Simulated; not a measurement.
(CuOtBu)3 ring (C12H27Cu3O3), relaxed as a singlet with RKS PBE-D4/def2-SVP, starting from the GFN2-xTB geometry. Force threshold 0.03 eV/Å.

Single mean-field runs in def2-SVP are fitted with def2-universal-jkfit.

Start:

Cartesian coordinates in Å:
```
Cu -0.040 -1.439 0.228
O -0.143 -1.455 -1.689
C 1.001 -1.830 -2.420
C 1.313 -3.301 -2.114
C 0.689 -1.657 -3.913
C 2.214 -0.963 -2.053
Cu -0.452 0.400 -1.345
O -0.705 2.041 -0.395
C -1.945 2.696 -0.544
C -2.008 3.292 -1.957
C -3.117 1.726 -0.347
C -2.025 3.814 0.505
Cu -0.526 0.814 1.057
O -0.304 -0.813 2.023
C 0.748 -0.904 2.955
C 0.808 -2.349 3.469
C 0.451 0.058 4.114
C 2.095 -0.530 2.320
H 1.464 -3.421 -1.040
H 0.473 -3.923 -2.410
H 2.205 -3.628 -2.642
H 1.533 -1.967 -4.523
H -0.180 -2.254 -4.175
H 0.463 -0.612 -4.118
H 1.962 0.092 -2.188
H 3.069 -1.207 -2.678
H 2.484 -1.122 -1.009
H -1.189 3.991 -2.098
H -2.950 3.809 -2.117
H -1.907 2.492 -2.690
H -3.062 1.281 0.649
H -3.061 0.926 -1.088
H -4.070 2.241 -0.453
H -2.960 4.359 0.420
H -1.196 4.503 0.368
H -1.950 3.380 1.501
H 1.605 -2.468 4.197
H 0.980 -3.024 2.632
H -0.140 -2.612 3.929
H -0.497 -0.207 4.574
H 1.236 0.017 4.864
H 0.373 1.074 3.727
H 2.318 -1.219 1.503
H 2.044 0.483 1.919
H 2.897 -0.582 3.052
```

```tsv
step	energy (eV)	largest force component (eV/Å)	SCF passes
1	-152877.3838	0.800	24
2	-152877.6355	0.406	23
3	-152877.6705	0.147	23
4	-152877.6735	0.055	24
5	-152877.6758	0.016	24
```

Force components are those of the run's own axes.

End:

```csv
atom,x (Å),y (Å),z (Å)
Cu1,0.0069,-1.4329,0.2405
O2,-0.0801,-1.4549,-1.6701
C3,1.0546,-1.8527,-2.4560
C4,1.3344,-3.3275,-2.1368
C5,0.6696,-1.6676,-3.9300
C6,2.2724,-0.9843,-2.1055
Cu7,-0.4647,0.3928,-1.3565
O8,-0.7912,2.0149,-0.3976
C9,-2.0275,2.7306,-0.5603
C10,-2.0261,3.3219,-1.9762
C11,-3.2166,1.7763,-0.3743
C12,-2.0518,3.8362,0.5035
Cu13,-0.5508,0.8216,1.0778
O14,-0.2419,-0.8060,2.0310
C15,0.8021,-0.9140,3.0108
C16,0.8169,-2.3705,3.4945
C17,0.4549,0.0467,4.1561
C18,2.1541,-0.5411,2.3843
H19,1.5695,-3.4356,-1.0560
H20,0.4394,-3.9430,-2.3553
H21,2.1893,-3.7232,-2.7217
H22,1.4899,-1.9722,-4.6110
H23,-0.2311,-2.2672,-4.1679
H24,0.4325,-0.6004,-4.1229
H25,2.0435,0.0855,-2.3032
H26,3.1692,-1.2620,-2.6971
H27,2.5197,-1.0858,-1.0278
H28,-1.1444,3.9782,-2.1161
H29,-2.9434,3.9111,-2.1784
H30,-1.9657,2.5014,-2.7226
H31,-3.1851,1.3237,0.6404
H32,-3.1644,0.9527,-1.1184
H33,-4.1913,2.2930,-0.4940
H34,-2.9719,4.4514,0.4381
H35,-1.1719,4.4994,0.3865
H36,-2.0063,3.3806,1.5153
H37,1.5929,-2.5400,4.2680
H38,1.0222,-3.0463,2.6380
H39,-0.1708,-2.6434,3.9159
H40,-0.5408,-0.2016,4.5739
H41,1.2035,0.0040,4.9730
H42,0.4162,1.0882,3.7709
H43,2.3811,-1.2300,1.5418
H44,2.1161,0.4929,1.9802
H45,2.9868,-0.6013,3.1152
```

By distances, no bond broke or formed. The bond that changes most is O8–C9, from 1.41 to 1.44 Å (atoms count from 1).

No frequencies were taken in this run, so the end may be a saddle point.

It took 25 s on 2 threads of AMD EPYC 7R13 on a shared host and a share (18 GiB) of an NVIDIA H100 80GB HBM3, peak host memory 0.91 GiB.
